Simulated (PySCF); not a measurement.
B(H)3(OMe2) (C2H9BO), SMILES B.COC (of its parts, which are bonded in the computed structure), neutral, multiplicity 1. Atoms are numbered in the order given.

```xyz
13

B      1.5886     0.0774     0.0000
H      2.0032    -0.4273     1.0278
H      2.0032    -0.4273    -1.0278
H      1.5784     1.3036     0.0000
C     -0.6942     0.0688    -1.1938
O     -0.0104    -0.3274     0.0000
C     -0.6942     0.0688     1.1938
H     -0.7259     1.1692    -1.2618
H     -0.1202    -0.3391    -2.0326
H     -1.7110    -0.3510    -1.1768
H     -1.7110    -0.3510     1.1768
H     -0.7259     1.1692     1.2618
H     -0.1202    -0.3391     2.0326
```
Charge 0, spin multiplicity 1.

Coordinates come from a r2SCAN-D4/def2-SVP optimisation. The structure was generated by enumeration; whether it is a known compound was not checked.

These are PySCF with PBE0/pcSseg-1 values and carry that method's errors.

GIAO shieldings, no solvent; atoms alike by connectivity are averaged. δ = σ(ref) − σ: ¹¹B against BF3 (σ = 88.8 ppm); ¹H against TMS (σ = 31.56 ppm); ¹³C against TMS (σ = 186.3 ppm); ¹⁷O against H2O (σ = 334.2 ppm), references at their B3LYP-D3(BJ)/def2-TZVP geometries, non-relativistic.

| nucleus | atoms | count | δ (ppm) |
|---|---|---|---|
| ¹¹B | B1 | 1 | -9.3 |
| ¹H | H8, H9, H10, H11, H12, H13 | 6 | 3.72 |
| ¹H | H2, H3, H4 | 3 | 3.39 |
| ¹³C | C5, C7 | 2 | 71.4 |
| ¹⁷O | O6 | 1 | 15.0 |
